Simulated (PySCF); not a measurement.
Partial charges of `C=CCO[Si@H](C)C=O`

C5H10O2Si.
Structure used (GFN2-xTB), in Å, numbered top down from 1:
```xyz
18
C5H10O2Si angstrom
C      1.932    1.660    1.967
C      0.764    1.148    2.305
C     -0.081    0.291    1.415
O      0.545    0.055    0.180
Si     0.062   -0.699   -1.161
C     -1.269    0.237   -2.152
C     -0.688   -2.428   -0.753
O     -1.035   -2.741    0.361
H      2.503    2.272    2.643
H      2.357    1.474    0.995
H      0.328    1.327    3.279
H     -1.050    0.784    1.258
H     -0.278   -0.670    1.908
H      1.337   -0.851   -1.851
H     -0.961    1.266   -2.318
H     -2.226    0.263   -1.634
H     -1.438   -0.214   -3.125
H     -0.810   -3.168   -1.574
```

Density: PBE0/pcSseg-1 (PySCF); schemes: Mulliken, IAO, Hirshfeld and ESP-fitted. Geometry: GFN2-xTB, one conformer, isolated molecule.

Task: What partial charge does each atom carry?

Result: In e; atoms taken as equivalent share a row and are averaged (×n: the atom named and its like, n in all):

| atom | environment | Mulliken | IAO | Hirshfeld | ESP-fitted |
| --- | --- | --- | --- | --- | --- |
| C1 | terminal =CH2 carbon | -0.126 | -0.322 | -0.112 | -0.439 |
| C2 | alkene CH carbon | -0.298 | -0.147 | -0.049 | -0.130 |
| C3 | sp3 carbon bound to oxygen | +0.141 | -0.051 | +0.013 | +0.068 |
| O4 | silyl ether oxygen | -0.651 | -0.633 | -0.206 | -0.308 |
| Si5 | oxygen-bound silicon | +0.973 | +1.107 | +0.428 | +0.621 |
| C6 | Si-methyl carbon | -0.662 | -0.746 | -0.214 | -0.545 |
| C7 | carbonyl carbon | -0.047 | -0.023 | +0.042 | +0.255 |
| O8 | carbonyl oxygen | -0.345 | -0.370 | -0.208 | -0.404 |
| H9 | vinylic hydrogen | +0.114 | +0.151 | +0.045 | +0.185 |
| H10 | vinylic hydrogen | +0.124 | +0.157 | +0.037 | +0.172 |
| H11 | vinylic hydrogen | +0.105 | +0.146 | +0.049 | +0.129 |
| H12 | methylene hydrogen | +0.114 | +0.132 | +0.042 | +0.068 |
| H13 | methylene hydrogen | +0.142 | +0.155 | +0.041 | +0.076 |
| H14 | Si–H hydrogen | -0.106 | -0.137 | -0.079 | -0.160 |
| H15/H16/H17 | methyl hydrogen | +0.146 | +0.162 | +0.046 | +0.135 |
| H18 | formyl hydrogen | +0.086 | +0.093 | +0.031 | +0.006 |

Mean size of the charges over all atoms: IAO 0.270 e, Mulliken 0.248 e, ESP-fitted 0.221 e, Hirshfeld 0.096 e. Each set sums to the total charge, 0, to within 0.001 e. The IAO scheme counts the electrons in orthogonalised intrinsic atomic orbitals, a minimal basis polarised so that it spans the occupied orbitals exactly.

Some averages cover members that differ in this geometry: H15/H16/H17, ESP-fitted +0.121 to +0.147 e.

Lowest charge. All schemes agree: Mulliken C6 (-0.662); IAO C6 (-0.746); Hirshfeld C6 (-0.214); ESP-fitted C6 (-0.545).

Highest charge. All schemes agree: Mulliken Si5 (+0.973); IAO Si5 (+1.107); Hirshfeld Si5 (+0.428); ESP-fitted Si5 (+0.621).

Task: How many electrons does the ESP-fitted scheme count on O8?

Result: Z − q = 8 − (-0.404) = 8.404.

Task: How closely do the schemes follow one another over all atoms?

Result: Correlation coefficient and root-mean-square difference: IAO with Hirshfeld 0.98, 0.249 e; Mulliken with IAO 0.98, 0.085 e; Mulliken with Hirshfeld 0.96, 0.219 e; Hirshfeld with ESP-fitted 0.93, 0.155 e; IAO with ESP-fitted 0.92, 0.169 e; Mulliken with ESP-fitted 0.88, 0.168 e.

Task: Sum the charges by element, for elements with more than one atom.

Result: 
```json
{"element": "C", "atoms": "5", "Mulliken": "-0.992", "IAO": "-1.289", "Hirshfeld": "-0.320", "ESP-fitted": "-0.791"}
{"element": "O", "atoms": "2", "Mulliken": "-0.996", "IAO": "-1.003", "Hirshfeld": "-0.413", "ESP-fitted": "-0.712"}
{"element": "H", "atoms": "10", "Mulliken": "+1.016", "IAO": "+1.185", "Hirshfeld": "+0.306", "ESP-fitted": "+0.882"}
```

The PBE0/pcSseg-1 NMR shielding run behind this (18 atoms in its input) took 77 s on one thread of Arm Neoverse N1, with a peak memory of 0.86 GiB. The host was shared with other jobs.
